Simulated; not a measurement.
This geometry of CH₆FNSi (10 atoms, charge 0, multiplicity 1) is a first-order saddle point.

All numbers below come from RKS BHLYP-D4/def2-SVP.

```xyz
10
Properties=species:S:1:pos:R:3
C -0.952 0.659 -0.785
N -0.401 0.155 0.453
Si 1.063 -0.699 0.645
F 1.686 -0.822 -0.842
H -1.927 0.214 -1.015
H -1.076 1.749 -0.767
H -0.279 0.419 -1.609
H -0.969 0.341 1.263
H 0.883 -2.071 1.171
H 2.054 0.003 1.490
```

(1) Which two structures does it join? (They come from a converged band through this point; their orientation in space is the band's.)

(2) How far does it lie above each of them?

Answers

(1) No bond is made or broken. The dihedral H8–N2–Si3–F4 goes from 87 to -87°. The two ends are copies of one structure, up to a mirror image or an exchange of like atoms.

Initial state:

```xyz
10
Properties=species:S:1:pos:R:3
C -0.856 0.859 -0.709
N -0.506 -0.083 0.329
Si 1.034 -0.737 0.618
F 1.445 -1.922 -0.409
H -1.324 0.386 -1.581
H -1.539 1.630 -0.337
H 0.044 1.371 -1.062
H -1.300 -0.527 0.760
H 1.034 -1.341 1.963
H 2.051 0.314 0.431
```

Final state:

```xyz
10
Properties=species:S:1:pos:R:3
C -0.979 0.602 -0.808
N -0.369 0.205 0.439
Si 1.036 -0.734 0.620
F 2.409 0.088 0.363
H -2.070 0.523 -0.762
H -0.727 1.627 -1.104
H -0.643 -0.060 -1.611
H -0.702 0.718 1.239
H 1.030 -1.811 -0.386
H 1.097 -1.209 2.013
```

(2) 0.176 eV above the first and 0.176 eV above the second. This is the barrier of this one path; another mechanism may lie lower.

Time of the run: 4.1 min on 1 thread of Intel(R) Xeon(R) Platinum 8488C (Sapphire Rapids), with other jobs on the host, peak memory 0.19 GiB.
